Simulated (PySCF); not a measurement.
**Electron correlation in Ta (tantalum, neutral)**

[Xe] 4f14 5d4 6s1, high-spin 6D determinant (an excited configuration). Calculation: PySCF 2.14, in x2c-TZVPPall; scalar relativity by spin-free X2C-1e. Frozen: [Xe] 4f14; 5 electrons correlated.

```json
{"level": "CCSD", "correlation energy (mhartree)": "-56.29"}
{"level": "(T)", "correlation energy (mhartree)": "-1.69"}
{"level": "CCSD(T)", "correlation energy (mhartree)": "-57.98"}
```

Diagnostics: T1 = 0.0085, D1 = 0.0131, largest double amplitude 0.042.

Problem. Is a single reference adequate?

Solution. Yes, within this model without spin-orbit coupling: T1 lies below 0.03 and no double amplitude reaches 0.07.
